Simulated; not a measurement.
Results of a calculation; reference values are marked as such.
Ra XXIII, 66 electrons, occupied as [Kr] 4d10 4f14 5s2 5p4.

Level of theory: scalar-relativistic Kohn-Sham, PBE, spin-unpolarised, spherical densities, point nucleus (a radial shooting solver on a logarithmic mesh with Libxc functionals).

Energy parts (hartree):
part                       energy
total                 -24790.8184
kinetic                28712.3123
electron-nucleus      -61120.9294
Hartree                 8034.2711
exchange-correlation    -416.4724

Orbitals (lengths in bohr, moments of r in powers of bohr; <r^-3> diverges for s and p1/2):
orbital  occ.  eigenvalue (hartree)      <r^2>       <r^4>  <r^-3>
1s          2             -3850.408  0.0002957   2.466e-07       -
2s          2             -723.3709   0.004444  0.00003448       -
2p          6             -612.2552   0.003894  0.00003020   39450
3s          2             -193.5404    0.02845    0.001220       -
3p          6             -162.3262    0.03006    0.001414    9424
3d         10             -133.5256    0.02494    0.001085    1088
4s          2             -61.28468     0.1321     0.02493       -
4p          6             -51.01897     0.1522     0.03370    2444
4d         10             -40.10223     0.1658     0.04207   256.3
4f         14             -28.31389     0.1661     0.04836   56.74
5s          2             -25.91952     0.5240      0.3745       -
5p          4             -22.43474     0.6233      0.5322   681.2
5d          0             -18.45713     0.7555      0.7942   68.35
6s          0             -14.43872      1.549       3.171       -

The highest occupied level is 5p at -610.48 eV. For comparison, the ionisation energy in NIST's Atomic Spectra Database is 630 eV (theoretical). In exact Kohn-Sham theory the highest level is minus the ionisation energy, but local and semilocal functionals leave it too shallow, through self-interaction and a potential that decays too fast; potentials with the right tail come closer.

Beside tabulated values, note that spin-unpolarised runs miss the spin-polarisation part of the exchange energy of open shells, and scalar-relativistic runs lack spin-orbit coupling.

Timing: the calculation behind this took 0.16 s of wall time on one thread (processor not recorded).
